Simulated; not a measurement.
Results of a calculation; reference values are marked as such.
Coherent X-ray form factor from a spherical all-electron density. Code: a radial shooting solver on a logarithmic mesh with Libxc functionals. Model: scalar-relativistic Kohn-Sham, PBEsol, spin-polarised, spherical densities, finite nucleus; Fermi nuclear charge, rms radius of each element as measured or else 0.836 A^(1/3) + 0.57 fm.

sin(theta)/lambda (1/angstrom)  f0 (electrons)
0.05                                    70.818
0.1                                     70.278
0.15                                    69.397
0.2                                     68.200
0.25                                    66.723
0.3                                     65.005
0.4                                     61.031
0.5                                     56.642
0.6                                     52.168
0.8                                     43.869
1                                       37.054
1.25                                    30.469
1.5                                     25.399
2                                       18.463

The species is in the configuration that NIST lists as its ground one. Which atom or ion scatters so?

Answer. The americium ion Am24+, [Xe] 4f14 5d3. Extrapolating in s^2 from the first two rows gives f0(0) = 71.0, near the electron count 71; among species with that count, the fall with angle is slower the higher Z, and the table is that of Z = 95.

The run behind this needed 0.25 s on one thread (processor not recorded).
